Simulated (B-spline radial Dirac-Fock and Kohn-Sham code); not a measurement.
## Binding energies of P²⁺

System: phosphorus as P²⁺, [Ne] 3s2 3p1, inside a Watson sphere of charge -2 and radius 2.2 Å (a model of the Madelung potential; inside it an electron's potential energy is raised by 13.1 eV); nuclear rms radius 3.1889 fm (A = 31).

Input of the calculation (task.json; shells as n, l, electrons):

```json
{"items": [{
  "Z": 15,
  "q": 2,
  "cfg": [[1, 0, 2], [2, 0, 2], [2, 1, 6], [3, 0, 2], [3, 1, 1]],
  "A": 31,
  "rrms": 3.1889,
  "watson": [-2, 2.2],
  "do": ["binding"]
}]}
```

Run with: `python xray_run.py task.json out`

Model: ΔSCF Dirac-Fock with Breit, self-energy and vacuum polarisation, finite nucleus, configuration average. Program: a B-spline atomic structure program. The model has no electron correlation. Energies are counted from the vacuum level.

All terms are in eV, carry their sign (relaxation lowers the binding energy) and add up to the binding energy; ⟨r⟩ is the mean radius of the orbital in the initial state.

```
subshell  −ε (Koopmans)  relaxation  Breit    QED  binding energy  ⟨r⟩ (bohr)
       K         2194.3      -25.19  -1.28  -0.53          2167.3       0.103
      L1          216.4       -5.09  -0.05  -0.04           211.2       0.513
      L2          158.4       -6.05  -0.09   0.01           152.3       0.481
      L3          157.5       -6.00  -0.05   0.01           151.4       0.483
      M1          25.53       -0.41   0.00   0.00           25.12       1.765
    M2,3          16.59       -0.24   0.00   0.00           16.35       1.993
```

For the deepest level, K (1s), the Breit terms make up -0.059 % of the binding energy, QED -0.024 % and orbital relaxation -1.162 %.
